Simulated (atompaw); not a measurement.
## Scattering properties, PAW (atompaw) potential for dysprosium (Dy)

atompaw 4.2.0.5 input, output lines left out:

```
Dy 66
GGA-PBESOL scalarrelativistic loggrid 2001 logderivrange -6 5 276
6 6 5 4 0 0
6 1 0
5 2 1
4 3 9
0 0 0
c
c
c
c
v
v
c
c
c
v
v
c
c
v
c
2
3.00 2.35 2.70 1.50
n
n
y
2.25
n
custom rrkj gramschmidtortho sinc
3 0.5 troulliermartins
2.35
1.80
2.55
3.00
3.00
3.00
```

The phase is arctan(r·u′/u) with u = r·R(r), unwrapped; energies in Ry, scanned from -6 to 5 Ry. A pole is an energy at which the radial function vanishes at the test radius. The pseudo phase is shifted by a multiple of π to meet the all-electron one at the reference energy, and phase errors are pseudo minus all-electron; the curves can meet again beyond the range given. Levels narrower than the energy grid can be missing from the lists of poles.

Problem. For each channel, where are the poles, and over which energies does the pseudopotential scatter like the atom?

Solution.

```json
{"channel": "s", "radius (bohr)": "3.00", "reference energy (Ry)": "-0.32", "poles, all-electron": "-3.85, 1.95", "poles, pseudo": "-3.85, -1.25, 2.27", "unbroken range about the reference energy with phases within 0.05 rad": "-1.1 to 3.0", "phase error 1 Ry above the reference energy (rad)": "+0.023"}
{"channel": "p", "radius (bohr)": "3.00", "reference energy (Ry)": "-0.10", "poles, all-electron": "-2.00, 3.22", "poles, pseudo": "-2.00, 2.31", "unbroken range about the reference energy with phases within 0.05 rad": "below 0.6", "phase error 1 Ry above the reference energy (rad)": "-0.104"}
{"channel": "d", "radius (bohr)": "3.00", "reference energy (Ry)": "-0.17", "poles, all-electron": "0.45", "poles, pseudo": "0.45, 4.93", "unbroken range about the reference energy with phases within 0.05 rad": "the whole range", "phase error 1 Ry above the reference energy (rad)": "-0.003"}
```

Note: ghost state, extra bound levels that the all-electron valence spectrum of the same l lacks: s at -17.3 eV. A true bound ghost makes a file unfit for plane-wave use.

Phases in the d channel:

```json
{"E (Ry)": "-6.00", "all-electron": "1.433", "pseudo": "1.432"}
{"E (Ry)": "-5.76", "all-electron": "1.430", "pseudo": "1.429"}
{"E (Ry)": "-5.52", "all-electron": "1.427", "pseudo": "1.425"}
{"E (Ry)": "-5.28", "all-electron": "1.423", "pseudo": "1.422"}
{"E (Ry)": "-5.04", "all-electron": "1.420", "pseudo": "1.418"}
{"E (Ry)": "-4.80", "all-electron": "1.416", "pseudo": "1.414"}
{"E (Ry)": "-4.56", "all-electron": "1.412", "pseudo": "1.410"}
{"E (Ry)": "-4.32", "all-electron": "1.407", "pseudo": "1.405"}
{"E (Ry)": "-4.08", "all-electron": "1.402", "pseudo": "1.400"}
{"E (Ry)": "-3.84", "all-electron": "1.397", "pseudo": "1.395"}
{"E (Ry)": "-3.60", "all-electron": "1.390", "pseudo": "1.388"}
{"E (Ry)": "-3.36", "all-electron": "1.383", "pseudo": "1.381"}
{"E (Ry)": "-3.12", "all-electron": "1.376", "pseudo": "1.373"}
{"E (Ry)": "-2.88", "all-electron": "1.367", "pseudo": "1.365"}
{"E (Ry)": "-2.64", "all-electron": "1.357", "pseudo": "1.354"}
{"E (Ry)": "-2.40", "all-electron": "1.344", "pseudo": "1.342"}
{"E (Ry)": "-2.16", "all-electron": "1.330", "pseudo": "1.327"}
{"E (Ry)": "-1.92", "all-electron": "1.312", "pseudo": "1.309"}
{"E (Ry)": "-1.68", "all-electron": "1.289", "pseudo": "1.286"}
{"E (Ry)": "-1.44", "all-electron": "1.259", "pseudo": "1.256"}
{"E (Ry)": "-1.20", "all-electron": "1.215", "pseudo": "1.212"}
{"E (Ry)": "-0.96", "all-electron": "1.145", "pseudo": "1.142"}
{"E (Ry)": "-0.72", "all-electron": "1.016", "pseudo": "1.012"}
{"E (Ry)": "-0.48", "all-electron": "0.686", "pseudo": "0.682"}
{"E (Ry)": "-0.24", "all-electron": "-0.351", "pseudo": "-0.351"}
{"E (Ry)": "0.00", "all-electron": "-1.198", "pseudo": "-1.199"}
{"E (Ry)": "0.24", "all-electron": "-1.461", "pseudo": "-1.463"}
{"E (Ry)": "0.48", "all-electron": "-1.581", "pseudo": "-1.584"}
{"E (Ry)": "0.72", "all-electron": "-1.657", "pseudo": "-1.660"}
{"E (Ry)": "0.96", "all-electron": "-1.718", "pseudo": "-1.721"}
{"E (Ry)": "1.20", "all-electron": "-1.776", "pseudo": "-1.779"}
{"E (Ry)": "1.44", "all-electron": "-1.840", "pseudo": "-1.843"}
{"E (Ry)": "1.68", "all-electron": "-1.923", "pseudo": "-1.925"}
{"E (Ry)": "1.92", "all-electron": "-2.045", "pseudo": "-2.046"}
{"E (Ry)": "2.16", "all-electron": "-2.254", "pseudo": "-2.254"}
{"E (Ry)": "2.40", "all-electron": "-2.665", "pseudo": "-2.666"}
{"E (Ry)": "2.64", "all-electron": "-3.358", "pseudo": "-3.372"}
{"E (Ry)": "2.88", "all-electron": "-3.931", "pseudo": "-3.954"}
{"E (Ry)": "3.12", "all-electron": "-4.224", "pseudo": "-4.247"}
{"E (Ry)": "3.36", "all-electron": "-4.378", "pseudo": "-4.401"}
{"E (Ry)": "3.60", "all-electron": "-4.470", "pseudo": "-4.494"}
{"E (Ry)": "3.84", "all-electron": "-4.532", "pseudo": "-4.557"}
{"E (Ry)": "4.08", "all-electron": "-4.577", "pseudo": "-4.604"}
{"E (Ry)": "4.32", "all-electron": "-4.611", "pseudo": "-4.641"}
{"E (Ry)": "4.56", "all-electron": "-4.638", "pseudo": "-4.671"}
{"E (Ry)": "4.80", "all-electron": "-4.661", "pseudo": "-4.699"}
```

The atompaw run behind this took 69 s on one thread (processor not recorded). Command: `atompaw < Dy.input > Dy.log`.
